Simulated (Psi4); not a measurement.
**MP2, SCS-MP2 and SOS-MP2 from spin components**

System: HBClFS (SMILES FB(S)Cl), singlet, at a GFN2-xTB geometry. Level: Psi4 1.11 with MP2/cc-pVDZ. Sums are taken with unrounded values, so a last digit can differ.

The Psi4 input:
```
memory 2 GB

molecule mol {
0 1
B     0.063640    0.315376   -0.024141
Cl   -1.540658   -0.035747   -0.517427
F     0.474086    1.577062   -0.067854
S     1.211370   -0.940813    0.547327
H     2.224294   -0.109737    0.770419
}

set {
  basis cc-pvdz
  reference rhf
  freeze_core true
}

energy('mp2')
print_variables()
```

It gave an SCF energy of -981.880590 Eh, a same-spin correlation energy of -0.144558 Eh and an opposite-spin one of -0.389976 Eh.

### Question
Work out the MP2, SCS-MP2 (6/5 and 1/3) and SOS-MP2 (1.3 and 0) correlation and total energies.

### Answer
MP2: -0.389976 + (-0.144558) = -0.534535 Eh, total -982.415125 Eh, as the program printed. SCS-MP2: 1.2 × (-0.389976) + (-0.144558)/3 = -0.516157 Eh, total -982.396747 Eh. SOS-MP2: 1.3 × (-0.389976) = -0.506969 Eh, total -982.387559 Eh. Opposite spins carry 73 % of the MP2 correlation; same-spin pairs are already kept apart by exchange.
